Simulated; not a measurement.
System: C4H13NSi, net charge 0, singlet state. SMILES: CC(C)(C)N[SiH3]
Geometry from a B3LYP-D3(BJ)/def2-TZVP optimisation:
```
C
N 1 1.4710
H 2 1.0095 1 112.15
C 1 1.5300 2 109.01 3 168.90
H 4 1.0905 1 110.82 2 -58.29
H 4 1.0905 5 108.55 1 121.18
H 4 1.0928 5 108.34 6 116.29
C 1 1.5313 2 108.26 3 49.80
H 8 1.0906 1 110.42 2 59.86
H 8 1.0916 9 108.75 1 -122.06
H 8 1.0930 9 108.17 10 -116.78
C 1 1.5364 2 110.56 3 -70.46
H 12 1.0911 1 110.53 2 -60.03
H 12 1.0921 13 108.02 1 -120.89
H 12 1.0924 13 108.33 14 -116.84
Si 2 1.7211 3 115.55 1 -158.28
H 16 1.4815 2 105.72 3 -16.18
H 16 1.4826 17 109.51 2 120.96
H 16 1.4896 17 108.63 18 115.63
```
Charge 0, spin multiplicity 1.

Property: atomisation energy (electronic, to ground-state atoms), in kJ/mol. Valence correlation only, unless marked. Open shells are spin-unrestricted. Spin-orbit coupling is left out. No relativistic terms. The coupled-cluster limit lacks core correlation, which all-electron functionals hold. CBS marks a two-point X^-3 extrapolation of the correlation energy; Hartree-Fock from the larger set. The bracket is a focal-point correction in the basis named.

```
level                                                                             program  atomisation energy (kJ/mol)
-------------------------------------------------------------------------  --------------  ---------------------------
revPBE-D4/def2-TZVPD                                                      unnamed + dftd4                            ?
CAM-B3LYP-D4/def2-TZVPD                                                   unnamed + dftd4                       7117.4
B2GP-PLYP-D3(BJ)/def2-TZVPD                                               unnamed + dftd3                       6994.2
CCSD/STO-3G                                                                       unnamed                       7386.4
RI-MP2/CBS(aug-cc-pV(T+d)Z,aug-cc-pV(Q+d)Z)+[CCSD(T)-MP2]/aug-cc-pV(T+d)Z         unnamed                       7087.9
```

### Question
Some entries are withheld; supply them.

### Answer

- revPBE-D4/def2-TZVPD, atomisation energy (kJ/mol): 7026.3
